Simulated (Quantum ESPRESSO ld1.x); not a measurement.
Results of a calculation; reference values are marked as such.
Cm1.2+, configuration [Rn] 5f7 7s(up 1, down 0.8) (fractional occupations, a model configuration). Level of theory: scalar-relativistic Kohn-Sham, LDA (Slater exchange, Perdew-Zunger correlation), spin-polarised, spherical densities, point nucleus; open shells are filled with parallel spins first (ld1.x of Quantum ESPRESSO 7.5).

Radial electron density D(r) = 4 pi r^2 rho(r):

```
   r/bohr * D(r) (the largest magnitude, 190, reaches the edge; | marks zero)
0.0006135 |   *
0.0007142 |    *
0.0008381 |      *
0.0009835 |       *
 0.001154 |         *
 0.001344 |           *
 0.001577 |             *
  0.00185 |                *
 0.002171 |                  *
 0.002528 |                      *
 0.002967 |                         *
 0.003481 |                            *
 0.004085 |                                *
 0.004756 |                                   *
 0.005581 |                                     *
  0.00655 |                                       *
 0.007686 |                                        *
 0.008948 |                                       *
   0.0105 |                                      *
  0.01232 |                                    *
  0.01446 |                                   *
  0.01683 |                                   *
  0.01976 |                                    *
  0.02318 |                                        *
  0.02721 |                                             *
  0.03167 |                                                   *
  0.03717 |                                                      *
  0.04362 |                                                      *
  0.05118 |                                                  *
  0.05959 |                                             *
  0.06992 |                                           *
  0.08206 |                                             *
  0.09629 |                                                  *
   0.1121 |                                                     *
   0.1316 |                                                 *
   0.1544 |                                        *
   0.1812 |                                  *
   0.2109 |                                 *
   0.2475 |                                     *
   0.2904 |                                      *
   0.3408 |                               *
   0.3968 |                      *
   0.4656 |               *
   0.5464 |            *
   0.6412 |            *
   0.7465 |          *
    0.876 |        *
    1.028 |     *
    1.206 |    *
    1.404 |   *
    1.648 |  *
    1.934 | *
     2.27 |*
    2.642 |*
    3.101 *
    3.639 *
     4.27 *
    4.971 *
    5.834 *
    6.846 *
    8.034 *
    9.353 *
```

D(r) has 4 maxima, at r = 0.00781, 0.0396, 0.112, 0.272 bohr, and minima at 0.0162, 0.0705, 0.196 bohr, inside which lie 1.83, 10.82, 30.24 electrons.

The calculation behind this took 1.6 s of wall time on one thread (processor not recorded).
